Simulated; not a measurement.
One start relaxed at several levels (unnamed code in def2-TZVP; correlated levels with the program's default frozen cores; the program runs unrestricted): GaCl, multiplicity 3.

```xyz
2

Ga    -0.6374    -0.5879    -0.6440
Cl     0.6374     0.5879     0.6440
```
Charge 0, spin multiplicity 3.

CCSD(T) started from a stationary point reached with PBE0/def2-TZVP. Bonds are judged by distance (1.2 times the sum of covalent radii, 1.32 for bridging hydrogen, 1.5 where pieces are held stiffly; atoms across a flat four-ring of two O, N, S or halogen bridges, and doubly bridged s-block atoms, are not joined).

The multiplicity alone is fixed; the levels may sit in different spatial states.

```json
[
 {"level": "PBE", "first stationary point": "minimum", "lowering from it (kcal/mol)": "0.0", "final structure": "same bonds", "point group": "C∞v", "Cl–Ga bonds (Å)": "2.188", "lowest mode (cm⁻¹)": "358", "rough cost (core-s, shared machine)": "10"},
 {"level": "r2SCAN", "first stationary point": "minimum", "lowering from it (kcal/mol)": "0.0", "final structure": "same bonds", "point group": "C∞v", "Cl–Ga bonds (Å)": "2.154", "lowest mode (cm⁻¹)": "392", "rough cost (core-s, shared machine)": "20"},
 {"level": "B3LYP (VWN5)", "first stationary point": "minimum", "lowering from it (kcal/mol)": "0.0", "final structure": "same bonds", "point group": "C∞v", "Cl–Ga bonds (Å)": "2.198", "lowest mode (cm⁻¹)": "348", "rough cost (core-s, shared machine)": "20"},
 {"level": "PBE0", "first stationary point": "minimum", "lowering from it (kcal/mol)": "0.0", "final structure": "same bonds", "point group": "C∞v", "Cl–Ga bonds (Å)": "2.161", "lowest mode (cm⁻¹)": "386", "rough cost (core-s, shared machine)": "10"},
 {"level": "CCSD(T)", "first stationary point": "minimum", "lowering from it (kcal/mol)": "0.0", "final structure": "same bonds", "point group": "C∞v", "Cl–Ga bonds (Å)": "2.162", "lowest mode (cm⁻¹)": "400", "rough cost (core-s, shared machine)": "300 (from a pre-relaxed start)"}
]
```

PBE: At this level the state lies 82.1 kcal/mol above the end found at multiplicity 1.
PBE, r2SCAN, B3LYP (VWN5), PBE0: At the end point <S²> = 2.00.
r2SCAN: At this level the state lies 77.5 kcal/mol above the end found at multiplicity 1.
B3LYP (VWN5): At this level the state lies 84.8 kcal/mol above the end found at multiplicity 1.
PBE0, CCSD(T): At this level the state lies 79.1 kcal/mol above the end found at multiplicity 1.
CCSD(T): At the end point <S²> of the reference = 2.01.
